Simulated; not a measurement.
Reactions of C$_{2}$H$_{6}$O$_{3}$SSi (`C=CS[Si](O)(O)O`).

Computed with an electronic-structure code on PBE0-D4/def2-TZVP structures; ΔE is electronic, products minus reactants. CCSD(T)/CBS adds triple-zeta CCSD(T) − MP2 to the extrapolated MP2 energy (def2 sets, frozen cores). This one scheme is used for every species. Functionals use def2-TZVPP. def2 core potentials past Kr. For In, Se outer-core shells are correlated without core-valence functions, which leaves a few kJ/mol of doubt a bond. Scalar relativity is left out up to krypton. Each species was taken in one conformer, which may not be the lowest. Close contacts that the SMILES don't draw, and that count in the energies: O···In 2.38 Å in `[CH3][In]([F])[O][Si](O)(O)O`.

```tsv
reaction	CCSD/CBS(def2) (kJ/mol)	MP2/CBS(def2) (kJ/mol)	PBE-D4 (kJ/mol)	r2SCAN-D4 (kJ/mol)
`C=CS[Si](O)(O)O` + `C[SiH2]O` → `O[SiH2]C[Si](O)(O)O` + `C=CS`	31	37	35	35
`C=CS[Si](O)(O)O` + `CCN` → `C=CNCC` + `O[Si](O)(O)S`	-14	-9	-14	-16
`C=CS[Si](O)(O)O` + `[CH3][In]([OH])[F]` → `[CH3][In]([F])[O][Si](O)(O)O` + `C=CS`	-117	-109	-85	-108
`C=CS[Si](O)(O)O` + CH₃OH → `CO[Si](O)(O)O` + `C=CS`	-56	-46	-34	-48
`C=CS[Si](O)(O)O` + H₂Se → `O[Si](O)(O)[SeH]` + `C=CS`	-5	-3	0	0
`C=CS[Si](O)(O)O` + `BNC` → `BN(C)C=C` + `O[Si](O)(O)S`	-18	-15	-9	-13
```

Q: Give the CCSD(T)/CBS values in the same order. (Estimate.)

A: The calculation gave: 33, -11, -114, -50, -2, -15 kJ/mol.

Largest T1 diagnostic: 0.016, for `[CH3][In]([OH])[F]`.

Wall times of runs on species here (3 to 15 atoms): PBE0-D4/def2-TZVPP single point (15 runs), 0.56 to 10 s each on 2 to 4 threads, plus one NVIDIA H100 GPU for 4 of the runs; PBE0-D4/def2-TZVP vibrational analysis (12 runs), 4.5 s to 3.2 min each on 2 to 4 threads, plus one NVIDIA H100 GPU for one of the runs. They ran on various AMD EPYC, Arm Neoverse and Intel Xeon processors (where recorded). Some hosts and some GPUs were shared, and the program was a development build.
